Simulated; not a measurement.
The numbers below are computed, except where a source is named.
All-electron atom: Po IV in [Xe] 4f13 5d10 6s2 6p2 (not the ground configuration). Level of theory: Dirac Kohn-Sham, BLYP, spin-unpolarised, spherical densities, finite nucleus; open shells are shared between the two j in proportion to 2j + 1; Fermi nuclear charge, rms radius 5.5628 fm (a radial shooting solver on a logarithmic mesh with Libxc functionals).

Unscreened Slater integrals over Kohn-Sham orbitals (hartree). Large and small components are both included.

integral,value
"F0(6p3/2,6p3/2)",0.38413
"F2(6p3/2,6p3/2)",0.21150
"F0(6p3/2,6p1/2)",0.40148
"G2(6p3/2,6p1/2)",0.21363
"F0(6p3/2,6s1/2)",0.42178
"G1(6p3/2,6s1/2)",0.25623
"F0(6p3/2,5d5/2)",0.46820
"F2(6p3/2,5d5/2)",0.15369
"G1(6p3/2,5d5/2)",0.051741
"G3(6p3/2,5d5/2)",0.047225
"F0(6p1/2,6p1/2)",0.42270
"F0(6p1/2,6s1/2)",0.44811
"G1(6p1/2,6s1/2)",0.30494
"F0(6p1/2,5d5/2)",0.50842
"G3(6p1/2,5d5/2)",0.067834
"F0(6s1/2,6s1/2)",0.48059
"F0(6s1/2,5d5/2)",0.56409
"G2(6s1/2,5d5/2)",0.11386
"F0(5d5/2,5d5/2)",0.79225
"F2(5d5/2,5d5/2)",0.41792
"F4(5d5/2,5d5/2)",0.28161

Timing: the calculation behind this needed 0.22 s on one thread (processor not recorded).
